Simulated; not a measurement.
A made-up structure of C2H3OSi (charge +1), singlet:

```tsv
atom	x (Å)	y (Å)	z (Å)
O1	-0.8536	1.4229	0.5119
C2	0.0402	0.4911	0.6319
C3	0.2332	-0.4952	-0.2648
Si4	-0.0344	-1.3742	-1.6617
H5	-0.8425	2.0437	1.2564
H6	-1.3060	-0.9530	-2.1328
H7	0.7673	-2.5784	-1.9874
```

It is relaxed with PBE-D4/def2-SVP and then PBE0-D4/def2-TZVP. Atoms count as bonded within 1.22 times the sum of their covalent radii (H–H: 0.88 Å). The end point is not checked to be a true minimum.

**Question.** Does its bonding change? (Judge from chemistry; the calculation decides.)

**Answer.** The calculation gives: No: no bond forms or breaks.

Where it ends: The first stage lowers the energy by 1.77 eV in 13 steps. It ends as C₂H₃OSi ([OH][C][C][SiH2]), total charge +1:
O1  (-0.753, 1.687, 0.995)
C2  (-0.505, 0.727, 0.236)
C3  (-0.350, -0.189, -0.562)
Si4  (-0.150, -1.466, -1.688)
H5  (-0.108, 1.822, 1.714)
H6  (-1.133, -1.653, -2.765)
H7  (1.003, -2.371, -1.577)
(Å)

Labels in which every atom is bracketed show which atoms are joined, not bond orders.

For scale, one of the runs: PBE0-D4/def2-TZVP relaxation, 148 basis functions, launched by `dft run in.yaml --threads 2 --pin off --events-out ev --progress --plain --max-ram 4352MiB`. Hardware: 2 CPU threads of an Arm Neoverse V1, shared host. Wall time about 20 s.
